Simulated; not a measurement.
The americium ion Am12+, configuration [Hg] 5f1 6p2 (the NIST ground configuration).

Calculated with a radial shooting solver on a logarithmic mesh with Libxc functionals: non-relativistic Kohn-Sham, TPSS, spin-polarised, spherical densities, point nucleus; open shells are filled with parallel spins first (spin-orbit coupling, left out, can overturn this in heavy ions); meta-GGA in the generalised Kohn-Sham scheme; relativity is left out, which matters for an element this heavy.

Energy parts (hartree):
total: -27661.3023
kinetic: 27656.3496
electron-nucleus: -64993.2734
Hartree: 10125.7730
exchange-correlation: -450.1515

Orbitals (lengths in bohr, moments of r in powers of bohr; <r^-3> diverges for s and p1/2; r(max) is where P^2 peaks):
[
 {"orbital": "1s up", "occ.": "1", "eigenvalue (hartree)": "-3955.842", "<r^-3>": "-", "<1/r>": "94.46", "r(max)": "0.01057", "<r^2>": "0.0003381"},
 {"orbital": "1s down", "occ.": "1", "eigenvalue (hartree)": "-3955.837", "<r^-3>": "-", "<1/r>": "94.46", "r(max)": "0.01057", "<r^2>": "0.0003381"},
 {"orbital": "2s up", "occ.": "1", "eigenvalue (hartree)": "-696.7472", "<r^-3>": "-", "<1/r>": "22.43", "r(max)": "0.05711", "<r^2>": "0.005180"},
 {"orbital": "2s down", "occ.": "1", "eigenvalue (hartree)": "-696.7452", "<r^-3>": "-", "<1/r>": "22.43", "r(max)": "0.05711", "<r^2>": "0.005180"},
 {"orbital": "2p up", "occ.": "3", "eigenvalue (hartree)": "-674.9078", "<r^-3>": "31090", "<1/r>": "22.47", "r(max)": "0.04419", "<r^2>": "0.003802"},
 {"orbital": "2p down", "occ.": "3", "eigenvalue (hartree)": "-674.9038", "<r^-3>": "31090", "<1/r>": "22.47", "r(max)": "0.04419", "<r^2>": "0.003802"},
 {"orbital": "3s up", "occ.": "1", "eigenvalue (hartree)": "-183.1409", "<r^-3>": "-", "<1/r>": "8.860", "r(max)": "0.1540", "<r^2>": "0.03105"},
 {"orbital": "3s down", "occ.": "1", "eigenvalue (hartree)": "-183.1299", "<r^-3>": "-", "<1/r>": "8.860", "r(max)": "0.1540", "<r^2>": "0.03105"},
 {"orbital": "3p up", "occ.": "3", "eigenvalue (hartree)": "-172.4214", "<r^-3>": "7088", "<1/r>": "8.823", "r(max)": "0.1442", "<r^2>": "0.02829"},
 {"orbital": "3p down", "occ.": "3", "eigenvalue (hartree)": "-172.4102", "<r^-3>": "7088", "<1/r>": "8.823", "r(max)": "0.1442", "<r^2>": "0.02829"},
 {"orbital": "3d up", "occ.": "5", "eigenvalue (hartree)": "-152.4649", "<r^-3>": "1294", "<1/r>": "8.776", "r(max)": "0.1123", "<r^2>": "0.02134"},
 {"orbital": "3d down", "occ.": "5", "eigenvalue (hartree)": "-152.4557", "<r^-3>": "1294", "<1/r>": "8.776", "r(max)": "0.1123", "<r^2>": "0.02134"},
 {"orbital": "4s up", "occ.": "1", "eigenvalue (hartree)": "-52.58407", "<r^-3>": "-", "<1/r>": "4.042", "r(max)": "0.3342", "<r^2>": "0.1377"},
 {"orbital": "4s down", "occ.": "1", "eigenvalue (hartree)": "-52.57825", "<r^-3>": "-", "<1/r>": "4.042", "r(max)": "0.3343", "<r^2>": "0.1376"},
 {"orbital": "4p up", "occ.": "3", "eigenvalue (hartree)": "-47.57285", "<r^-3>": "1862", "<1/r>": "3.967", "r(max)": "0.3306", "<r^2>": "0.1377"},
 {"orbital": "4p down", "occ.": "3", "eigenvalue (hartree)": "-47.56574", "<r^-3>": "1862", "<1/r>": "3.967", "r(max)": "0.3307", "<r^2>": "0.1377"},
 {"orbital": "4d up", "occ.": "5", "eigenvalue (hartree)": "-38.24278", "<r^-3>": "313.7", "<1/r>": "3.820", "r(max)": "0.3177", "<r^2>": "0.1356"},
 {"orbital": "4d down", "occ.": "5", "eigenvalue (hartree)": "-38.23361", "<r^-3>": "313.7", "<1/r>": "3.821", "r(max)": "0.3177", "<r^2>": "0.1355"},
 {"orbital": "4f up", "occ.": "7", "eigenvalue (hartree)": "-25.30943", "<r^-3>": "82.37", "<1/r>": "3.598", "r(max)": "0.2678", "<r^2>": "0.1248"},
 {"orbital": "4f down", "occ.": "7", "eigenvalue (hartree)": "-25.29649", "<r^-3>": "82.39", "<1/r>": "3.598", "r(max)": "0.2679", "<r^2>": "0.1248"},
 {"orbital": "5s up", "occ.": "1", "eigenvalue (hartree)": "-17.13089", "<r^-3>": "-", "<1/r>": "1.919", "r(max)": "0.6783", "<r^2>": "0.5572"},
 {"orbital": "5s down", "occ.": "1", "eigenvalue (hartree)": "-17.08939", "<r^-3>": "-", "<1/r>": "1.920", "r(max)": "0.6783", "<r^2>": "0.5563"},
 {"orbital": "5p up", "occ.": "3", "eigenvalue (hartree)": "-15.11794", "<r^-3>": "473.0", "<1/r>": "1.838", "r(max)": "0.6958", "<r^2>": "0.5985"},
 {"orbital": "5p down", "occ.": "3", "eigenvalue (hartree)": "-15.07339", "<r^-3>": "473.9", "<1/r>": "1.840", "r(max)": "0.6956", "<r^2>": "0.5970"},
 {"orbital": "5d up", "occ.": "5", "eigenvalue (hartree)": "-11.54810", "<r^-3>": "69.81", "<1/r>": "1.666", "r(max)": "0.7363", "<r^2>": "0.7071"},
 {"orbital": "5d down", "occ.": "5", "eigenvalue (hartree)": "-11.49500", "<r^-3>": "70.16", "<1/r>": "1.670", "r(max)": "0.7356", "<r^2>": "0.7030"},
 {"orbital": "6s up", "occ.": "1", "eigenvalue (hartree)": "-7.41324", "<r^-3>": "-", "<1/r>": "0.9686", "r(max)": "1.329", "<r^2>": "2.041"},
 {"orbital": "6s down", "occ.": "1", "eigenvalue (hartree)": "-7.27163", "<r^-3>": "-", "<1/r>": "0.9703", "r(max)": "1.325", "<r^2>": "2.044"},
 {"orbital": "5f up", "occ.": "1", "eigenvalue (hartree)": "-7.23599", "<r^-3>": "13.09", "<1/r>": "1.349", "r(max)": "0.8377", "<r^2>": "1.029"},
 {"orbital": "5f down", "occ.": "0", "eigenvalue (hartree)": "-7.16020", "<r^-3>": "13.31", "<1/r>": "1.359", "r(max)": "0.8346", "<r^2>": "1.015"},
 {"orbital": "6p up", "occ.": "2", "eigenvalue (hartree)": "-6.65953", "<r^-3>": "131.9", "<1/r>": "0.9159", "r(max)": "1.398", "<r^2>": "2.273"},
 {"orbital": "6p down", "occ.": "0", "eigenvalue (hartree)": "-6.52049", "<r^-3>": "131.5", "<1/r>": "0.9138", "r(max)": "1.397", "<r^2>": "2.289"},
 {"orbital": "6d up", "occ.": "0", "eigenvalue (hartree)": "-5.36674", "<r^-3>": "19.11", "<1/r>": "0.8155", "r(max)": "1.565", "<r^2>": "2.871"},
 {"orbital": "6d down", "occ.": "0", "eigenvalue (hartree)": "-5.24535", "<r^-3>": "18.51", "<1/r>": "0.8051", "r(max)": "1.571", "<r^2>": "2.927"},
 {"orbital": "7s up", "occ.": "0", "eigenvalue (hartree)": "-4.13584", "<r^-3>": "-", "<1/r>": "0.5789", "r(max)": "2.342", "<r^2>": "5.779"},
 {"orbital": "7s down", "occ.": "0", "eigenvalue (hartree)": "-4.08702", "<r^-3>": "-", "<1/r>": "0.5787", "r(max)": "2.343", "<r^2>": "5.804"}
]

The highest occupied level is 6p up at -181.22 eV. The configuration is held as typed, so some empty levels lie below it. Spin moment in Bohr magnetons: 3. The spin density at the nucleus is -1.730 e/bohr^3 (1s -0.177, 2s 0.031, 3s -0.172, 4s 0.279, 5s -0.557, 6s -1.134). The density falls to 0.001 e/bohr^3 at r = 2.65 bohr.

Cost: the run behind this took 0.27 s on one thread (processor not recorded).
